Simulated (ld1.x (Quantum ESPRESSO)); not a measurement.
Plane-wave convergence, PAW potential for Ti

```
Element                 : titanium
Generator               : ld1.x (Quantum ESPRESSO) 7.5
Type                    : PAW
Functional              : PBEsol
Relativity              : scalar-relativistic
Frozen core             : [Ne]
Valence charge          : 12
Reference configuration : 3s2 3p6 3d2 4s2 4p0
Partial waves           : 3s (bound): rcut 1.50, rcutus 1.65 bohr; 4s (bound): rcut 1.50, rcutus 1.65 bohr; 3p (bound): rcut 1.75, rcutus 1.95 bohr; 4p (bound, empty): rcut 1.75, rcutus 1.95 bohr; 3d (bound): rcut 2.05, rcutus 2.60 bohr; 3d channel at 3.55 Ry: rcut 2.05, rcutus 2.60 bohr
Local potential         : all-electron potential smoothed inside 1.65 bohr (lloc = -2)
Core correction         : a·sin(br)/r model core, default radius (ld1.x builds one for every PAW set, though the input has nlcc=.false.)
Augmentation charge     : PSQ, inside the norm-conserving radii
```

The pseudo-atom Hamiltonian at the reference potential is diagonalised in spherical Bessel functions j_l(qr) that vanish at 20 bohr, with q² up to the cutoff. All-electron valence levels (Ry): 3s -4.5900, 4s -0.3291, 3p -2.8499, 4p -0.1065, 3d -0.3142.

Task: How do the lowest levels (Ry) of each channel move with the cutoff, and are there ghosts?

Result:

```tsv
cutoff (Ry)	s #1	s #2	p #1	p #2	d #1	f #1	Σ f·Δε (mRy)
8	-4.4469	-0.2823	-2.6465	-0.0666	-0.1190	0.1051	1991.1
10	-4.5215	-0.2940	-2.7505	-0.0725	-0.2809	0.1051	870.1
12	-4.5598	-0.3025	-2.8046	-0.0766	-0.3098	0.1051	394.6
15	-4.5782	-0.3089	-2.8381	-0.0813	-0.3137	0.1051	136.0
18	-4.5879	-0.3166	-2.8458	-0.0843	-0.3140	0.1051	54.3
21	-4.5894	-0.3209	-2.8487	-0.0879	-0.3141	0.1051	25.3
30	-4.5897	-0.3277	-2.8495	-0.1032	-0.3142	0.1051	5.8
35	-4.5899	-0.3288	-2.8498	-0.1060	-0.3142	0.1051	1.7
40	-4.5900	-0.3290	-2.8499	-0.1062	-0.3142	0.1051	0.7
45	-4.5900	-0.3290	-2.8499	-0.1062	-0.3142	0.1051	0.6
50	-4.5900	-0.3290	-2.8499	-0.1063	-0.3142	0.1051	0.5
400	-4.5901	-0.3291	-2.8499	-0.1065	-0.3142	0.1051	0.0
```

Result: no extra level below or beside the all-electron valence levels (s, p, d, f tested); 10 mRy is reached at 30 Ry and 1 mRy at 40 Ry.

The calculation behind this took 1.7 s (wall time) on one thread (processor not recorded).
